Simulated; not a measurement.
The numbers below are computed, except where a source is named.
Cn, configuration [Rn] 5f14 6d10 7s2 (a chosen configuration; the ground configuration is not known).

Code: a radial shooting solver on a logarithmic mesh with Libxc functionals. Model: scalar-relativistic Kohn-Sham, PBEsol, spin-polarised, spherical densities, finite nucleus; Fermi nuclear charge, rms radius 6.07 fm (estimated from 0.836 A^(1/3) + 0.57 fm).

Energy parts (eV):
total: -1276178.27
kinetic: 1688368.10
electron-nucleus: -3401200.24
Hartree: 454952.82
exchange-correlation: -18298.94

Orbitals (lengths in bohr, moments of r in powers of bohr):
| orbital | occ. | eigenvalue (eV) | <r> | <r^2> | <1/r> |
|---|---|---|---|---|---|
| 1s | 2 | -192087.0 | 0.009812 | 0.0001407 | 187.0 |
| 2s | 2 | -39096.95 | 0.04120 | 0.002045 | 44.16 |
| 2p | 6 | -29384.17 | 0.04156 | 0.002131 | 31.37 |
| 3s | 2 | -10470.96 | 0.1076 | 0.01332 | 15.73 |
| 3p | 6 | -7879.901 | 0.1173 | 0.01601 | 12.28 |
| 3d | 10 | -6304.272 | 0.1083 | 0.01369 | 11.04 |
| 4s | 2 | -2983.538 | 0.2295 | 0.05951 | 6.874 |
| 4p | 6 | -2145.186 | 0.2578 | 0.07546 | 5.580 |
| 4d | 10 | -1545.908 | 0.2663 | 0.08143 | 4.989 |
| 4f | 14 | -989.3023 | 0.2528 | 0.07362 | 4.628 |
| 5s | 2 | -768.7961 | 0.4530 | 0.2295 | 3.257 |
| 5p | 6 | -489.6719 | 0.5246 | 0.3087 | 2.659 |
| 5d | 10 | -271.6939 | 0.5921 | 0.3969 | 2.269 |
| 5f | 14 | -72.5229 | 0.7095 | 0.5856 | 1.829 |
| 6s | 2 | -135.7464 | 0.9270 | 0.9572 | 1.477 |
| 6p | 6 | -61.2093 | 1.166 | 1.524 | 1.130 |
| 6d | 10 | -8.1249 | 1.751 | 3.605 | 0.7448 |
| 7s | 2 | -9.3184 | 2.452 | 6.839 | 0.5193 |

The highest occupied level is 6d at -8.125 eV. Summed over all electrons, <r^2> = 77.96 bohr^2, which gives a Langevin (diamagnetic) susceptibility term of -61.7 x 10^-6 cm^3/mol. The density falls to 0.001 e/bohr^3 at r = 4.28 bohr. The electron density at the nucleus is 4.048e+07 e/bohr^3 (large components only).

Run on one thread of a shared host, so times are rough (Arm Neoverse V2): 0.38 s of CPU time, 0.38 s wall, 15 iterations on 2440 mesh points.
